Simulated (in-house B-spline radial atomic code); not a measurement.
**Binding energies in the francium ion Fr²⁺**

NIST's tabulated ground configuration is [Xe] 4f14 5d10 6s2 6p5; each binding energy is the energy of the ion with one electron taken from that subshell, relaxed, less that of the parent. Method: Dirac-Hartree-Fock, average of configuration, Fermi nucleus of rms radius 5.6951 fm. Calculated with a B-spline radial code for spherical atoms. Energies include first-order Breit, QED and recoil terms.

```csv
subshell,X-ray name,binding energy (eV),-ε (eV),relaxation (eV)
1s,K,101148,101853.0,99.2
2s,L1,18664.2,18804.5,59.2
3s,M1,4678.5,4728.4,32.9
3d3/2,M4,3155.8,3197.0,35.1
3d5/2,M5,3020.7,3058.9,34.1
4s,N1,1180.6,1198.9,14.3
4d3/2,N4,627.2,641.0,13.0
4d5/2,N5,595.9,608.8,12.6
4f5/2,N6,282.5,295.2,13.0
4f7/2,N7,275.2,287.4,12.8
5s,O1,260.6,266.2,4.8
5d3/2,O4,84.75,87.96,3.23
5d5/2,O5,79.75,82.71,3.05
6s,P1,50.4,51.25,0.73
6p,-,31.18,31.72,0.51
```

Relaxation = -ε minus the binding energy without Breit, QED and recoil terms.

Emission lines follow as differences of binding energies, with λ = 12398.42 eV·Å / E:

```json
{"line": "M5-N7", "holes": "3d5/2 → 4f7/2", "energy (eV)": "2745.5", "wavelength (Å)": "4.5159"}
{"line": "M4-N6", "holes": "3d3/2 → 4f5/2", "energy (eV)": "2873.3", "wavelength (Å)": "4.315"}
```

What does it cost to remove both a 1s and a 5d3/2 electron?

101250 eV, which is 21.17 eV more than the two single binding energies together.

What does it cost to remove both a 4f5/2 and a 6p electron?

326.14 eV, which is 12.43 eV more than the two single binding energies together.

What does it cost to remove both a 4s and a 6p electron?

1224.2 eV, which is 12.44 eV more than the two single binding energies together.

Run times: 37 timed runs behind this needed 1.2 to 1.6 s of wall time each (median 1.3 s), on one thread (processor not recorded).
